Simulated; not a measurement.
Reactions of BCl2H3Si, SMILES `[SiH3]B(Cl)Cl`.

Isolated molecules relaxed with PBE0-D4/def2-TZVP; ΔE leaves out vibrations. CCSD(T)/CBS adds triple-zeta CCSD(T) − MP2 to the extrapolated MP2 energy (def2 sets, frozen cores). Functionals use def2-TZVPP. def2 core potentials past Kr. For Br, I, Sn outer-core shells are correlated without core-valence functions, which leaves a few kJ/mol of doubt a bond. Scalar relativity is left out up to krypton. One conformer a species, not always the lowest. Close contacts that the SMILES don't draw, and that count in the energies: Br···B 2.29 Å in `[SiH3]BCBr`; O···B 1.65 Å in `BC(O)OC`.

```tsv
reaction	CCSD(T)/CBS(def2) (kcal/mol)
`[SiH3]B(Cl)Cl` + `[Cl][Sn]([Cl])([Cl])[I]` → `[SiH3][Sn]([Cl])([Cl])[Cl]` + `ClB(Cl)I`	?
`[SiH3]B(Cl)Cl` + `C=CC[SiH](F)F` → `C=CCB(Cl)Cl` + `F[SiH](F)[SiH3]`	-0.5
`[SiH3]B(Cl)Cl` + `CNBCBr` → `[SiH3]BCBr` + `CNB(Cl)Cl`	0.0
`[SiH3]B(Cl)Cl` + `OC(F)[SiH](F)F` → `OC(F)B([SiH3])Cl` + `F[SiH](F)Cl`	-7.7
`[SiH3]B(Cl)Cl` + `BC(O)OC` → `BC(O)[SiH3]` + `COB(Cl)Cl`	-44.2
```

(1) Fill in the missing values. (An estimate is asked.)

Largest T1 diagnostic: 0.014, for `OC(F)B([SiH3])Cl`.

## Answers

(1) The calculation gave: `[SiH3]B(Cl)Cl` + `[Cl][Sn]([Cl])([Cl])[I]` → `[SiH3][Sn]([Cl])([Cl])[Cl]` + `ClB(Cl)I`: -1.2 kcal/mol.

Wall-clock times of runs on species here (4 to 12 atoms): PBE0-D4/def2-TZVPP single point (16 runs), 1.9 to 6 s each; CCSD(T)/def2-TZVPP single point (16 runs), 21 s to 9.8 min each. They ran on 2 to 4 threads of various Arm Neoverse and Intel Xeon processors (where recorded). Some hosts were shared with other jobs. The program was a development build.
